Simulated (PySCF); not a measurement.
# A parent and its derivatives

Method: TDDFT CAM-B3LYP/def2-SVPD, vertical, gas phase, core orbitals frozen in the response (PySCF). Geometries: GFN2-xTB; one conformer of each isolated species. Triplets are in the Tamm–Dancoff approximation. 'Strongest' means the level of largest summed f among the lowest 8 singlets; it needn't be the same kind of state in each.

Parent: `CSc1ccnnn1`, with lowest singlet excitation energy 3.57 eV, LUMO energy -0.74 eV, HOMO energy -8.46 eV, oscillator strength of the strongest level 0.27, HOMO–LUMO gap 7.72 eV, energy of the strongest computed level 5.21 eV. Its spectrum: 348 nm (f 0.005); 303 nm (f 0.000); 279 nm (f 0.000); 258 nm (f 0.013); 255 nm (f 0.005).

Shifts from the parent:

| change | SMILES | Δ S1 (eV) | Δ LUMO (eV) | Δ HOMO (eV) | Δ f (strongest) | Δ gap (eV) | Δ strongest (eV) |
| --- | --- | --- | --- | --- | --- | --- | --- |
| SCH3 replaced by COOCH3 | COC(=O)c1ccnnn1 | -0.22 | -0.86 | -0.29 | -0.14 | -0.58 | +1.24 |
| H replaced by Cl | CSc1cc(Cl)nnn1 | +0.01 | -0.31 | -0.21 | +0.01 | -0.09 | -0.07 |
| SCH3 replaced by cPr | c1cc(C2CC2)nnn1 | +0.03 | +0.19 | +0.14 | 0.00 | +0.05 | +0.95 |
| SCH3 replaced by F | Fc1ccnnn1 | 0.00 | -0.48 | -0.51 | -0.24 | +0.03 | +1.58 |
| SCH3 replaced by CHO | O=Cc1ccnnn1 | -0.39 | -1.41 | -0.53 | -0.13 | -0.88 | +1.00 |
| SCH3 replaced by SiH3 | [SiH3]c1ccnnn1 | -0.03 | -0.15 | -0.05 | -0.22 | -0.10 | +1.45 |
| H replaced by CH3 | CSc1cc(C)nnn1 | -0.02 | +0.09 | +0.14 | -0.01 | -0.05 | +0.07 |

Problem. Predict the same shifts for this change: SCH3 replaced by CF3 (`FC(F)(F)c1ccnnn1`).

Solution. Δ lowest singlet excitation energy -0.04 eV, Δ LUMO energy -0.78 eV, Δ HOMO energy -0.68 eV, Δ oscillator strength of the strongest level -0.25, Δ HOMO–LUMO gap -0.10 eV, Δ energy of the strongest computed level +1.62 eV. Spectrum: 352 nm (f 0.004); 333 nm (f 0.000); 285 nm (f 0.001); 276 nm (f 0.004); 205 nm (f 0.007). S1 falls most with SCH3 replaced by CHO (-0.39 eV), and it rises most with SCH3 replaced by cPr (+0.03 eV). S1 is simply the lowest singlet of each species and needn't be the same kind of state throughout. Over these 8 changes the shifts of S1 and of the HOMO–LUMO gap correlate with r = 0.99.

Lowest levels of each derivative:
- `COC(=O)c1ccnnn1`: 3.35 eV (f 0.001); 3.65 eV (f 0.004); 4.05 eV (f 0.002)
- `CSc1cc(Cl)nnn1`: 3.58 eV (f 0.004); 4.17 eV (f 0.000); 4.58 eV (f 0.000)
- `c1cc(C2CC2)nnn1`: 3.60 eV (f 0.005); 4.01 eV (f 0.000); 4.43 eV (f 0.000)
- `Fc1ccnnn1`: 3.57 eV (f 0.005); 4.24 eV (f 0.000); 4.53 eV (f 0.000)
- `O=Cc1ccnnn1`: 3.18 eV (f 0.001); 3.56 eV (f 0.000); 3.67 eV (f 0.004)
- `FC(F)(F)c1ccnnn1`: 3.52 eV (f 0.004); 3.72 eV (f 0.000); 4.35 eV (f 0.001)
- `[SiH3]c1ccnnn1`: 3.54 eV (f 0.005); 3.73 eV (f 0.000); 4.16 eV (f 0.001)
- `CSc1cc(C)nnn1`: 3.55 eV (f 0.005); 4.24 eV (f 0.000); 4.46 eV (f 0.000)

Timing: 9 timed runs behind this (TDDFT CAM-B3LYP/def2-SVPD; inputs of 9 to 16 atoms) took 24 to 91 s of wall time each (median 60 s), on one thread of various Arm Neoverse and Intel Xeon processors (where recorded). Some hosts were shared with other jobs.
